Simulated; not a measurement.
Reactions of `B[Si](C)(F)S`.

Isolated molecules relaxed with PBE0-D4/def2-TZVP; ΔE leaves out vibrations. CBS: MP2 limit from def2 TZ/QZ plus the TZ coupled-cluster correction, frozen cores. This one scheme is used for every species, atoms too. Open shells (•) are unrestricted, without spin–orbit coupling. Spin–orbit coupling would lower the free atoms: a little for B, C, F, S, Si. For Ga, Ge outer-core shells are correlated without core-valence functions, so the limit isn't a true one: a few kJ/mol of doubt a bond, and 10 to 20 or more in all where bonds break to atoms. Scalar relativity is left out up to krypton. Each species was taken in one conformer, which may not be the lowest. Close contacts that the SMILES don't draw, and that count in the energies: S···B 2.10 Å in `B[Si](C)(F)S`; S···B 2.08 Å in `B[SiH](F)S`.

Order these by ΔE at CCSD(T)/CBS, lowest first. (Best estimate.)
A. `B[Si](C)(F)S` + `BO` → `BO[Si](C)(F)S` + BH₃
B. `B[Si](C)(F)S` + `C[SiH2]B[SiH3]` → `B[SiH](C)B[SiH3]` + `C[SiH](F)S`
C. `B[Si](C)(F)S` + `B[O][GeH2][F]` → `BO[Si](C)(F)S` + `[BH2][GeH2][F]`
D. `B[Si](C)(F)S` → `FC[SiH2]BS`
E. `B[Si](C)(F)S` → B• + C• + F• + 6 H• + S• + Si•
F. `B[Si](C)(F)S` + `[SiH3][GaH][SH]` → `B[S][GaH][SiH3]` + `C[SiH](F)S`
G. `B[Si](C)(F)S` + H₂ → `B[SiH](F)S` + CH₄
H. `B[Si](C)(F)S` + `OC1CC1` → `C[SiH](F)S` + `BC1(O)CC1`

A (-27.8 kcal/mol), F (-24.2 kcal/mol), C (-17.7 kcal/mol), H (-11.2 kcal/mol), G (-3.3 kcal/mol), B (-0.3 kcal/mol), D (+52.9 kcal/mol), E (+938.8 kcal/mol).

Largest T1 diagnostic: 0.015, for `B[SiH](C)B[SiH3]`.

Wall-clock times of runs on species here (2 to 15 atoms): PBE0-D4/def2-TZVP relaxation (17 runs), 0.15 s to 2.1 min each on 2 to 4 threads, plus one NVIDIA H100 GPU for 2 of the runs; PBE0-D4/def2-TZVP vibrational analysis (11 runs), 0.15 s to 2.4 min each on 2 to 4 threads, plus one NVIDIA H100 GPU for one of the runs. They ran on various AMD EPYC, Arm Neoverse and Intel Xeon processors (where recorded). Some hosts and some GPUs were shared, so the times are rough. The program was a development build.
